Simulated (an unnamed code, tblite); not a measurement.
Removing and adding an electron: InCl2(vinyl) (C₂H₃Cl₂In). Charge 0, multiplicity 1. Geometry: r2SCAN-D4/def2-SVP. The unnamed code, gas phase; energy differences of separate SCF runs; the oxidised species was run as a doublet alone; the reduced species was run as a doublet alone.

```xyz
8

In    0.182    0.890    1.159
Cl   -0.721    2.570    2.523
Cl    2.347    0.224    1.798
C    -0.695   -0.065   -0.526
C    -0.001   -1.007   -1.177
H    -1.703    0.220   -0.850
H     1.009   -1.309   -0.874
H    -0.419   -1.523   -2.052
```

In the def2 sets In takes a core potential; there is no spin–orbit coupling. The xTB rows come from tblite. HOMO above LUMO, or a gap near zero within one spin, warns that the state may not be the lowest or that an electron is smeared out.

```tsv
level	−HOMO (eV)	vertical IE (eV)	−LUMO (eV)	vertical EA (eV)	HOMO–LUMO gap (eV)	IE − EA (eV)	remarks
GFN1-xTB	11.98	14.24	7.54	4.87	4.44	9.37	–
GFN2-xTB	11.42	13.91	8.02	5.49	3.40	8.43	–
PBE-D4/def2-TZVP	7.27	9.90	2.80	–	4.47	–	gap within one spin near zero (+1 doublet)
PBE0-D4/def2-TZVP	8.55	10.37	2.00	–	6.56	–	–
PBE0-D4/def2-TZVPD	8.58	–	2.04	0.54	6.54	–	HOMO above zero (-1 doublet)
ωB97X-V/def2-TZVP	10.85	10.76	0.07	–	10.78	–	–
ωB97X-V/def2-TZVPD	10.88	–	0.13	0.31	10.75	–	–
```

Run but left out: PBE-D4/def2-TZVPD (charge -1 doublet: an occupied level 0.01 eV above an empty one).   A HOMO above zero means that the electron is unbound at that level or that self-interaction error raises the level; the energy of removing that electron tells which. Raw xTB energy differences between charge states are shifted by several eV; the methods need an empirical correction for them.

Cost (inputs of 8 atoms), on AMD EPYC 7R13: wB97X-V/def2-TZVPD single point in the unnamed code (2 runs), 14 s to 2.5 min each on 2 threads. The times give a sense of scale. The hosts were shared with other jobs. The unnamed code was a development build.
